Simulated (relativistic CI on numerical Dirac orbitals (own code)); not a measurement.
## One change at a time: Ra18+

Base calculation: Dirac-Coulomb-Breit CI, separate exchange-only KLI orbitals for each configuration, model QED (radiative potential, 1s self-energy scaled to tabulated hydrogen-like ionisation energies), unscaled Slater integrals.

Configurations in the expansion (outside the closed core [Kr] 4d10 4f14): 5s²5p⁶5d², 5s²5p⁶5d5f, 5s²5p⁵5d³, 5s²5p⁶5d6s, 5s²5p⁶5f², 5s²5p⁶5d5g, 5s5p⁶5d³, 5s²5p⁶5d6p, 5s²5p⁵5d²5f, 5s²5p⁶6s², 5s²5p⁶5f6s, 5s²5p⁶6s6p, 5s²5p⁶5d6d, 5s²5p⁶5f6p, 5s²5p⁶5g². Double excitations out of closed p, d and f shells are left out; levels of such configurations are missing from the list, as are those of other unlisted configurations, and high levels can miss mixing partners. These lack a partner that the ground configuration has and come out too high: 5s²5p⁵5d²5f.

The lowest level and the first level of each name with at least 55 % of one term (blank where a level has no safe partner in the second run):

| Level | Base (cm⁻¹) | Shift (cm⁻¹) |
| --- | --- | --- |
| 5s²5p⁶5d² ³F2 | 0 | 0 |
| 5s²5p⁶5d² ³P0 | 34208 | -9 |
| 5s²5p⁶5d² ³F3 | 54591 | -139 |
| 5s²5p⁶5d² ¹G4 | 75358 | -148 |
| 5s²5p⁶5d² ³P1 | 76328 | -136 |
| 5s²5p⁶5d² ³F4 | 123826 | -271 |
| 5s²5p⁶5d² ¹S0 | 179431 | -269 |
| 5s²5p⁵5d³ ⁵D°0 | 704303 | +733 |
| 5s²5p⁶5d6s ³D1 | 786480 | -1998 |
| 5s²5p⁶5d6s ³D2 | 790071 | -1998 |
| 5s²5p⁵5d³ ³P°1 | 822267 | +488 |
| 5s²5p⁵5d³ ³I°7 | 828920 | +480 |
| 5s²5p⁶5d6s ³D3 | 847174 | -2141 |
| 5s²5p⁶5d6s ¹D2 | 854523 | -2139 |

At this charge energies of transitions that change n are usually good to better than 1 %, and those within a shell (Δn = 0) to a few per cent. Terms inside the open d or f shell come out 10 to 20 % too wide with unscaled integrals.

(1) One thing was changed in a second run, which moved the levels as shown. Which?
A. configuration mixing switched off
B. QED terms removed
C. valence Slater integrals scaled by 0.9
D. Breit term removed

Answers

(1) B. QED terms removed. QED shifts follow the density of s (and p1/2) electrons at the nucleus, so configurations move by their count of such electrons; where none moves, the smaller shifts of p3/2 electrons and of j = l + 1/2 against j = l − 1/2 set the pattern.

LS names give the leading component of a level, which can be under half, so a name can repeat, a term be missing and a line seem to break the LS rules.

Run times: of two timed runs behind this, the shorter took 2.5 s of wall time and the longer 3.1 s, on one thread of Intel Xeon Platinum 8488C (Sapphire Rapids). The hosts were shared with other jobs.
